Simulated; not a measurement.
C5H14Si (`CC(C)(C)C[SiH3]`) at its PBE0-D4/def2-TZVP geometry, where that method's forces vanish. The species carries charge 0 and has multiplicity 1.

```xyz
20

C    -0.4267   -1.7958   -0.7651
C     0.1140   -0.4571   -0.2656
C     1.2819   -0.7171    0.6819
C     0.5989    0.3583   -1.4610
C    -1.0185    0.2824    0.4665
Si   -0.6837    1.9776    1.2096
H    -0.7799   -2.4108    0.0674
H     0.3479   -2.3584   -1.2943
H    -1.2644   -1.6480   -1.4524
H     1.7316    0.2144    1.0347
H     2.0634   -1.2936    0.1796
H     0.9582   -1.2844    1.5592
H     1.0354    1.3110   -1.1505
H    -0.2235    0.5765   -2.1482
H     1.3633   -0.1915   -2.0168
H    -1.3895   -0.3476    1.2852
H    -1.8686    0.4055   -0.2167
H    -0.2833    2.9772    0.1825
H    -1.9357    2.4614    1.8534
H     0.3793    1.9400    2.2505
```

Q: What forces (eV/Å) does r2SCAN-D4/def2-TZVPP give on these atoms? (Best estimate.)

A: the program gave:
```
C1  -0.057 -0.149 -0.056
C2   0.017 -0.020 -0.015
C3   0.124 -0.025  0.097
C4   0.053  0.086 -0.123
C5  -0.109  0.092  0.081
Si6  0.002  0.068  0.033
H7   0.004  0.006 -0.008
H8  -0.006  0.006  0.005
H9   0.009 -0.001  0.007
H10 -0.004 -0.012 -0.010
H11 -0.009  0.004  0.003
H12  0.001  0.005 -0.005
H13 -0.002 -0.016 -0.002
H14  0.004 -0.001  0.005
H15 -0.008  0.002  0.006
H16 -0.005 -0.012 -0.005
H17 -0.005 -0.012 -0.004
H18 -0.012 -0.018  0.024
H19  0.028 -0.009 -0.014
H20 -0.026  0.004 -0.019
```

Wall times of runs on this molecule (20 atoms): PBE0-D4/def2-TZVPP single point, 4.3 s; r2SCAN-D4/def2-TZVPP single point, 7 s; PBE0-D4/def2-TZVP relaxation, 15 s. They ran on one NVIDIA H100 GPU, with 2 threads of AMD EPYC 7R13. The hosts and some GPUs were shared, so the times are rough. The program was a development build.
